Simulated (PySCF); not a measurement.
Ranking problems on computed properties.

All species are isolated and taken at one optimised geometry, non-relativistic unless stated; the electronic structure was computed with PySCF and density fitting.

The conformers computed, where there is a choice (atom-mapped SMILES and torsion angles):
- `[CH3:1][CH2:2][c:3]1[n:4][s:5][n:6][c:7]1[CH3:8]`: C1–C2–C3–N4 90°
- `[CH3:1][CH:2]([CH3:3])[c:4]1[n:5][cH:6][n:7][s:8]1`: C1–C2–C4–N5 -56°
- `[CH3:1]/[CH:2]=[CH:3]\[PH2+:4][CH3:5]`: C2–C3–P4–C5 -80°
- `[CH2:1]=[N:2][CH2:3][CH2:4][C:5](=[O:6])[NH:7][CH3:8]`: C1–N2–C3–C4 -128°, N2–C3–C4–C5 -71°, C3–C4–C5–O6 -134°, C4–C5–N7–C8 -178°
- `[CH3:1][CH2:2][CH2:3][c:4]1[cH:5][n:6][s:7][n:8]1`: C1–C2–C3–C4 -66°, C2–C3–C4–C5 -75°
- `[CH2:1]=[CH:2][S:3](=[O:4])(=[O:5])[OH:6]`: C1–C2–S3–O4 6°, H–O6–S3–C2 115°
- `[CH3:1][CH2:2][CH2:3][c:4]1[n:5][cH:6][n:7][s:8]1`: C1–C2–C3–C4 65°, C2–C3–C4–N5 -134°

The conformers of `C[C@@H]1CCO[C@H](F)O1` aren't listed.

Task: Rank by lowest singlet excitation, highest first (TDDFT PBE0/def2-SVPD at GFN2-xTB geometries).
A. `CC(C)c1ncns1`
B. `CCc1nsnc1C`
C. `C[C@@H]1CCO[C@H](F)O1`
D. `C[PH2+]/C=C\C`

Result: C (7.68 eV), D (6.43 eV), A (5.28 eV), B (5.07 eV).

Task: Rank by HOMO energy, lowest first (PBE0/def2-SVPD at GFN2-xTB geometries).
A. `S(O)(=O)(C=C)=O`
B. `CCCc1cnsn1`
C. `C=NCCC(=O)NC`
D. `C[C@@H]1CCO[C@H](F)O1`
E. `C#CC1=C(F)OC(=O)C1`
F. `n1cnc(s1)C(C)C`
G. `C/C=C\[PH2+]C`

Result: G (-12.72 eV), A (-9.06 eV), D (-8.25 eV), F (-7.79 eV), B (-7.67 eV), E (-7.17 eV), C (-7.02 eV).

Task: Rank by static isotropic polarisability, lowest first (PBE0/def2-SVPD at GFN2-xTB geometries).
A. `C=NCCC(=O)NC`
B. `C#CC1=C(F)OC(=O)C1`
C. `C=CS(=O)(=O)O`
D. `CCCc1ncns1`
E. `C[C@@H]1CCO[C@H](F)O1`
F. `c1(C)c(nsn1)CC`

Result: C (54.4 au), E (65.7 au), B (75.6 au), A (81.5 au), D (86.9 au), F (88.8 au).

Task: Give the two extremes of that set as polarisability volumes in Å³.

Result: `C=CS(=O)(=O)O`: 8.06 Å³; `CCc1nsnc1C`: 13.16 Å³.

Task: Rank by electronic spatial extent ⟨r²⟩ about the centre of nuclear charge, highest first (PBE0/def2-SVPD at GFN2-xTB geometries).
A. `C#CC1=C(F)OC(=O)C1`
B. `s1ncnc1C(C)C`
C. `CCCc1cnsn1`
D. `CCc1nsnc1C`
E. `C=CS(=O)(=O)O`

Result: C (1215 bohr²), A (1154 bohr²), D (1143 bohr²), B (1132 bohr²), E (579 bohr²).

Task: Give the two extremes of that set in Å².

Result: `C=CS(=O)(=O)O`: 162 Å²; `CCCc1cnsn1`: 340 Å².

Task: Rank by smallest rotational constant, highest first (GFN2-xTB).
A. `N(C(CCN=C)=O)C`
B. `C/C=C\[PH2+]C`
C. `CCc1nsnc1C`
D. `C(S(=O)(=O)O)=C`

Result: D (2.591 GHz), B (2.047 GHz), C (1.057 GHz), A (0.991 GHz).

Task: By how much do the two ends of that ranking differ?

Result: By 1.600 GHz, between `C=CS(=O)(=O)O` and `C=NCCC(=O)NC`.

Task: Rank by dipole moment, highest first (PBE0/def2-SVPD at GFN2-xTB geometries).
A. `C#CC1=C(F)OC(=O)C1`
B. `C=NCCC(=O)NC`
C. `CCc1nsnc1C`
D. `C=CS(=O)(=O)O`
E. `CCCc1cnsn1`

Result: B (5.12 D), D (4.10 D), A (3.02 D), C (2.52 D), E (2.16 D).

Timing: 9 timed runs behind this (TDDFT PBE0/def2-SVPD; inputs of 10 to 18 atoms) took 13 to 76 s of wall time each (median 49 s), on one thread of various Arm Neoverse and Intel Xeon processors (where recorded). Some hosts were shared with other jobs, which can slow a run.
